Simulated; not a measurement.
Results of a calculation; reference values are marked as such.
Ionisation of neutral rutherfordium, [Rn] 5f14 6d2 7s2, to [Rn] 5f14 6d1 7s2 as the strength of local exchange is varied. Level of theory: scalar-relativistic Kohn-Sham, Slater X-alpha exchange (alpha = 2/3 is LDA exchange), no correlation, spin-polarised, spherical densities, finite nucleus; open shells are filled with parallel spins first (spin-orbit coupling, left out, can overturn this in heavy ions); Fermi nuclear charge, rms radius 5.95 fm (estimated from 0.836 A^(1/3) + 0.57 fm) (a radial shooting solver on a logarithmic mesh with Libxc functionals).

alpha  E(Rf) (hartree)  exchange (hartree)  IE (eV)  -e of the level emptied (eV)  <r> of it (bohr)
0.596      -38371.0753           -502.6418    4.551                    1.373 (6d)             3.009
0.667      -38431.6404           -563.4690    5.182                    1.856 (6d)             2.867
0.748      -38500.8605           -633.1079    5.950                    2.474 (6d)             2.734
0.79       -38536.8047           -669.3195    6.368                    2.820 (6d)             2.673
0.915      -38643.9921           -777.5055    7.686                    3.946 (6d)             2.520
0.945      -38669.7640           -803.5621    8.019                    4.236 (6d)             2.488
0.951      -38674.9206           -808.7777    8.086                    4.295 (6d)             2.482
0.976      -38696.4140           -830.5247    8.369                    4.543 (6d)             2.456

NIST Atomic Spectra Database: 6.02 +/- 0.04 eV (theoretical). The Delta-SCF value meets it near alpha = 0.76. Open shells are spherical and high-spin; term and fine-structure splittings are not resolved. Spin-orbit splitting is averaged out at the scalar-relativistic level.

Timing: 16 timed runs behind this needed 0.38 to 0.43 s of wall time each (median 0.41 s), on one thread (processor not recorded).
